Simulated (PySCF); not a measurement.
## PO2I, singlet: data card

Method: PySCF, PBE0, basis P def2-TZVP, O def2-TZVP, I def2-TZVP with ECP28 (scalar-relativistic core potentials, no spin–orbit coupling, density fitting).

The structure is a minimum.

```json
{
  "Point group": "C2v",
  "Bond lengths": "P–I 2.363 Å, P–O 1.453 Å (×2)",
  "Bond angles": "I–P–O 113.2° (×2), O–P–O 133.5°",
  "Highest occupied level": "-8.69 eV",
  "Entropy at 298.15 K and 1 bar": "304.7 J/(mol K)",
  "Zero-point energy": "23.9 kJ/mol",
  "Heat capacity Cp at 298.15 K": "61.1 J/(mol K)",
  "Lowest empty level": "-2.88 eV",
  "Principal quadrupole moments (Buckingham, traceless) about the centre of mass": "-5.90, -0.99, 6.88 D Å",
  "Rotational constants": "0.2956, 0.05588, 0.047 cm⁻¹",
  "Rotational symmetry number": "2",
  "Principal polarisabilities": "37.2, 49.9, 76.2 bohr³",
  "Atomisation energy without zero-point energy": "1333 kJ/mol",
  "Dipole moment": "3.03 D",
  "Enthalpy at 298.15 K above 0 K": "14.10 kJ/mol"
}
```

Harmonic modes (masses in u: P 30.974, O 15.995, I 126.904):
| symmetry | ω (cm⁻¹) | IR (km/mol) | μ (u) |
| --- | --- | --- | --- |
| b2 | 222 | 0.8 | 18.54 |
| a1 | 274 | 0.9 | 24.17 |
| b1 | 351 | 26.6 | 22.87 |
| a1 | 498 | 160 | 22.13 |
| a1 | 1171 | 129 | 17.37 |
| b2 | 1476 | 125 | 20.67 |

In C2v the vibrations span 2b2 + 3a1 + b1. Here b1 is antisymmetric to the molecular plane and b2 lies in it.

Charges (e):
```
atom  Mulliken  Löwdin  polar tensor  Mayer order to P1
  P1      0.75    0.16          1.46                  –
O2,3     -0.40   -0.19         -0.67               2.07
  I4      0.04    0.21         -0.12               1.12
```

Mulliken populations on P1: s 5.16, p 8.19, d 0.82, f 0.08.

Counting electrons, phosphorus keeps none of its valence electrons outside its bonds, so the VSEPR class is AX3 and the expected shape is trigonal planar; with unlike ligands the computed point group is C2v.

This need not be the most stable arrangement of these atoms.

The final relaxation and frequency run took of the order of 2.8 core-minutes on a shared host.
